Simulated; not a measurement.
C3H5ClSi, SMILES `ClCC1=C[SiH2]1`. The species carries charge 0 and has multiplicity 1.

```
atom    x (Å)    y (Å)    z (Å)
 Cl1   1.9741   1.3835   1.2049
  C2   1.2593   0.8352  -0.3377
  C3   0.0743  -0.0127  -0.1149
  C4  -0.4115  -1.1518  -0.6045
 Si5  -1.5045  -0.4481   0.6541
  H6   0.9839   1.7359  -0.8881
  H7   2.0432   0.3086  -0.8832
  H8  -0.0901  -1.8768  -1.3431
  H9  -2.7678   0.2373   0.2896
 H10  -1.5610  -1.0113   2.0229
```

What are the harmonic wavenumbers in cm⁻¹ at PBE0-D4/def2-TZVP (finite differences of forces, unscaled)? (Estimate.)

Computed: 54, 125, 281, 413, 577, 601, 655, 662, 755, 780, 836, 933, 968, 1026, 1118, 1219, 1278, 1459, 1662, 2233, 2246, 3082, 3139, 3202.

Is this a minimum?

Yes, all 24 modes are real.

Give the ideal-gas thermochemistry at 298.15 K and 1 bar (rigid rotor, harmonic oscillator; point group C1, symmetry number 1).

Zero-point energy 175.3 kJ/mol; H(298) − E = 193.8 kJ/mol; entropy 335.2 J/(mol·K), of which translation 166.9, rotation 114.4, vibration 53.9; G(298) − E = 93.9 kJ/mol. Modes under 100 cm⁻¹ are hindered rotations or soft bends, so the harmonic entropy is rough.

Rotational constants (cm⁻¹)?

0.2582, 0.05254, 0.04605.

Wall-clock times of runs on this molecule (10 atoms): PBE0-D4/def2-TZVP relaxation, 43 s; PBE0-D4/def2-TZVP vibrational analysis, 2.6 min. They ran on 4 threads of Intel Xeon Platinum 8259CL. The hosts were shared with other jobs. The program was a development build.
